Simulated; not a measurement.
All-electron atom: Am III in [Rn] 5f7.

All-electron calculation, non-relativistic Kohn-Sham, LDA (Slater exchange, Perdew-Wang correlation), spin-polarised, spherical densities, point nucleus; open shells are filled with parallel spins first (spin-orbit coupling, left out, can overturn this in heavy ions); relativity is left out, which matters for an element this heavy. Program: a radial shooting solver on a logarithmic mesh with Libxc functionals.

Energy parts (eV):
total: -753464.54
kinetic: 753263.25
electron-nucleus: -1786933.89
Hartree: 292409.21
exchange-correlation: -12203.12

Orbitals (lengths in bohr, moments of r in powers of bohr):
orbital  occ.  eigenvalue (eV)      <r^2>      <r>
1s up       1        -107330.3  0.0003385  0.01592
1s down     1        -107330.3  0.0003385  0.01592
2s up       1        -18745.59   0.005185  0.06655
2s down     1        -18745.48   0.005185  0.06655
2p up       3        -18161.13   0.003802  0.05608
2p down     3        -18161.06   0.003802  0.05608
3s up       1        -4779.344    0.03110   0.1653
3s down     1        -4778.336    0.03110   0.1653
3p up       3        -4490.448    0.02831   0.1566
3p down     3        -4489.509    0.02831   0.1566
3d up       5        -3948.917    0.02135   0.1355
3d down     5        -3948.196    0.02134   0.1355
4s up       1        -1230.254     0.1384   0.3509
4s down     1        -1229.691     0.1384   0.3509
4p up       3        -1095.389     0.1384   0.3497
4p down     3        -1094.804     0.1383   0.3496
4d up       5        -843.0326     0.1362   0.3446
4d down     5        -842.3815     0.1361   0.3445
4f up       7        -491.9422     0.1257   0.3288
4f down     7        -491.0499     0.1256   0.3286
5s up       1        -276.5854     0.5764   0.7185
5s down     1        -273.0121     0.5738   0.7168
5p up       3        -223.3407     0.6262   0.7473
5p down     3        -219.6182     0.6232   0.7454
5d up       5        -129.7096     0.7738   0.8259
5d down     5        -125.7121     0.7709   0.8240
5f up       7         -23.2445      1.697    1.185
5f down     0         -19.4257      1.842    1.224
6s up       1         -49.4261      2.912    1.615
6s down     1         -46.6908      3.020    1.644
6p up       3         -34.7069      3.705    1.816
6p down     3         -32.5166      3.897    1.862

The highest occupied level is 5f up at -23.244 eV. The electron density at the nucleus is 6.187e+05 e/bohr^3. Spin moment in Bohr magnetons: 7. Virial ratio -V/T = 2.00027.

Cost: the run behind this needed 0.29 s on one thread (processor not recorded).
